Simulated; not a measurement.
The gradient vanishes at this geometry of H5N, reached from a start meant as NH5, here in pieces H3N + H + H (point group D3h).

```xyz
6

N      0.0000     0.0000     0.0000
H      0.0000     0.0000     3.2891
H      0.0000     0.0000    -3.2891
H      1.0040     0.0000     0.0000
H     -0.5020     0.8695     0.0000
H     -0.5020    -0.8695     0.0000
```
Charge 0, spin multiplicity 1.

**Question.** Minimum or saddle, according to frozen-core full CI/6-31G, restricted?

**Answer.** First-order saddle, 556i cm⁻¹. Harmonic wavenumbers (cm⁻¹): 556i, 20, 20, 74, 74, 106, 122, 1686, 1686, 3616, 3834, 3834. The lowest imaginary mode moves mainly H4, H5, H6. Stepping along it and relaxing lowers the energy by 4.96 kJ/mol: the bonds are kept (pieces H3N + H + H), in a shape that is pyramidal, angles summing to 340° (that point against this one: another conformation or arrangement), and the point group is then C3v (very flat minimum (lowest mode 15 cm⁻¹; its symmetry is not resolved)). Full CI is exact only within this basis and frozen core, and gives the lowest state of the symmetry of its starting determinant. At the end point: Distances between the pieces and their soft modes are only loosely converged.
